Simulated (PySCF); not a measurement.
Intended: F2O2W, singlet, geometry from GFN2-xTB (such geometries of metal compounds can be far from the true shape) (core potentials on W), M06L/def2-SVP in PySCF.

The PySCF input:
```python
from pyscf import gto, scf, dft

mol = gto.Mole()
mol.atom = '''
    W     0.05487010   -0.01169516    0.01838624
    O     1.32229612   -0.35687239   -1.03644562
    O     0.49345910   -0.03014245    1.64488116
    F    -0.71526726    1.59888556   -0.41592983
    F    -1.34989154   -1.15871218   -0.27607755
'''
mol.basis = 'def2-svp'
mol.ecp = {'W': 'def2-svp'}
mol.verbose = 3
mol.unit = 'Bohr'
mol.build()

mf = dft.RKS(mol)
mf.xc = 'm06l'
mf.kernel()
```

Output, abridged:

```
converged SCF energy = -402.192616554628
```

Q: Diagnose this run.

A: unit='Bohr' was typed over coordinates in ångström. The run ends without an error, but with the wrong result: -402.19262 Eh against -417.15766 Eh for the correct input (14.97 Eh). Signs: nuclear repulsion 420.96 Eh in place of 222.76 Eh. Mend: drop the unit.
```diff
 mol.ecp = {'W': 'def2-svp'}
-mol.unit = 'Bohr'
 mol.build()
```
